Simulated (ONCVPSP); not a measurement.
Scattering properties, ONCV potential for No (Z = 102)

ONCVPSP 4.0.1 input, shortened (lines: element, Z, core and valence counts, functional; n l f; lmax; l rc ep ncon nbas qcut; lloc lpopt rc5 dvloc0; l nproj debl; icmod fcfact rcfact), PBE, fully relativistic:

```
  No 102.00   12    6        4      upf
    1    0    2.00
    2    0    2.00
    2    1    6.00
    3    0    2.00
    3    1    6.00
    3    2   10.00
    4    0    2.00
    4    1    6.00
    4    2   10.00
    4    3   14.00
    5    0    2.00
    5    1    6.00
    5    2   10.00
    5    3   13.00
    6    0    2.00
    6    1    6.00
    6    2    1.00
    7    0    2.00
    3
    0    1.90    0.00    4    7    7.00
    1    1.90    0.00    3    7    7.70
    2    1.05    0.00    5    9   17.10
    3    1.15    0.00    4    8   17.30
    4    5    0.95    3.00
    0    2    3.50
    1    1    0.90
    2    2    3.40
    3    2    0.40
    0    0.00    0.00
```

Open shells are filled in proportion to 2j + 1.

The phase is arctan(r·R′/R) of the radial function R(r), unwrapped; energies in Ha, scanned from -7 to 5 Ha. A pole is an energy at which the radial function vanishes at the test radius. The pseudo phase is shifted by a multiple of π to meet the all-electron one at the reference energy, and phase errors are pseudo minus all-electron; the curves can meet again beyond the range given. Levels narrower than the energy grid can be missing from the lists of poles.

| channel | radius (bohr) | reference energy (Ha) | poles, all-electron | poles, pseudo | unbroken range about the reference energy with phases within 0.05 rad | phase error 1 Ha above the reference energy (rad) |
| --- | --- | --- | --- | --- | --- | --- |
| s | 1.93 | -0.19 | -2.17 | -2.17 | the whole range | -0.001 |
| p3/2 | 1.93 | -0.94 | 0.13 | 0.11 | -6.9 to 1.8 | -0.003 |
| p1/2 | 1.93 | -1.57 | -1.03 | -3.79, -1.03 | -3.7 to 1.4 | +0.001 |
| d5/2 | 1.06 | -0.04 | -3.48 | -3.48 | the whole range | +0.000 |
| d3/2 | 1.06 | -0.07 | -4.37 | -4.37 | the whole range | +0.000 |
| f7/2 | 1.17 | -0.36 | 1.90 | 1.90 | the whole range | -0.000 |
| f5/2 | 1.17 | -0.45 | 1.68 | 1.68 | the whole range | -0.000 |

Note: ghosts flagged at negative energy: s at -353.0 eV, p3/2 at -189.5 eV, p1/2 at -103.5 eV; no localised positive-energy state flagged. A true bound ghost makes a file unfit for plane-wave use.

Phases in the f7/2 channel:

```
E (Ha)  all-electron  pseudo
 -6.96         1.249   1.249
 -6.32         1.223   1.223
 -5.68         1.189   1.189
 -5.04         1.146   1.145
 -4.40         1.085   1.085
 -3.76         0.995   0.995
 -3.12         0.849   0.849
 -2.48         0.583   0.583
 -1.84         0.076   0.076
 -1.20        -0.596  -0.596
 -0.56        -1.047  -1.048
  0.08        -1.285  -1.285
  0.72        -1.422  -1.422
  1.36        -1.513  -1.513
  2.00        -1.581  -1.581
  2.64        -1.637  -1.637
  3.28        -1.688  -1.689
  3.92        -1.739  -1.740
  4.56        -1.795  -1.796
```

Timing: the ONCVPSP run behind this needed 11 s (wall time) on one thread (processor not recorded).
